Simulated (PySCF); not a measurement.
Positional isomers: azulene fluoro+boryl. Isolated molecules, 0 K electronic values unless said otherwise. One relaxed conformer stands for each flexible species; it need not be the lowest. Strings in code marks are SMILES.

Level of theory: TPSSh-D3(BJ)/def2-TZVP // B3LYP-D3(BJ)/def2-SVP in PySCF. All candidates: neutral, multiplicity 1. Delta-SCF ions had no search for a lower state. Excitations are Tamm–Dancoff values on a coarser integration grid. The basis has no diffuse functions, so Rydberg states are missing or too high.

| Quantity | Value |
|---|---|
| HOMO | -5.76 eV |
| T1 excitation (TDA) | 2.07 eV |
| vertical ionisation energy (Delta-SCF) | 7.70 eV |

Problem. Say which member has these values.
A. `Bc1cc2ccc(F)ccc-2c1`
B. `Bc1ccc(F)c2cccc-2c1`
C. `Bc1c(F)cc2cccccc1-2`
D. `Bc1cc2cccc(F)cc-2c1`

Solution. B, `Bc1ccc(F)c2cccc-2c1`. The others give `Bc1c(F)cc2cccccc1-2`: -5.92 eV, 2.34 eV, 7.86 eV; `Bc1cc2cccc(F)cc-2c1`: -5.45 eV, 1.40 eV, 7.42 eV; `Bc1cc2ccc(F)ccc-2c1`: -5.59 eV, 1.72 eV, 7.55 eV
